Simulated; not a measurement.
V12+, configuration [Ne] 3s0.5 4s0.5 (fractional occupations, a model configuration). Calculated with a radial shooting solver on a logarithmic mesh with Libxc functionals: scalar-relativistic Kohn-Sham, LDA (Slater exchange, Perdew-Wang correlation), spin-polarised, spherical densities, finite nucleus; open shells are filled with parallel spins first; Fermi nuclear charge, rms radius 3.6002 fm.

Local quantities along the radius. ELF = 1/(1 + alpha^2) is the electron localisation function; alpha = (tau - tau_W)/tau_unif compares the Pauli kinetic energy density with that of the uniform gas (summed over spins). tau is taken from the large components.

```
   r/bohr * ELF (the largest magnitude, 1, reaches the edge; | marks zero)
 0.002461 |                                                      *
 0.003154 |                                                      *
 0.004009 |                                                      *
 0.005138 |                                                      *
 0.006531 |                                                      *
  0.00837 |                                                      *
  0.01064 |                                                      *
  0.01363 |                                                      *
  0.01733 |                                                      *
  0.02221 |                                                      *
  0.02824 |                                                      *
   0.0359 |                                                     *
    0.046 |                                                    *
  0.05848 |                                              *
  0.07494 |                              *
  0.09526 |               *
   0.1221 |               *
   0.1552 |                           *
   0.1989 |                                         *
   0.2528 |                                              *
    0.324 |                                              *
   0.4118 |                                     *
   0.5278 |            *
   0.6709 |       *
   0.8597 |   *
    1.093 *
    1.401 |          *
     1.78 |                                                   *
    2.282 |                                                      *
      2.9 |                                                      *
    3.717 |                                                      *
```

On this mesh the ELF has minima near r = 0.11, 0.60, 1.1 bohr, which separate the shells, and maxima near 0.29 (0.87), 0.76 (0.17).

The calculation behind this took 0.09 s (wall time) on one thread (processor not recorded).
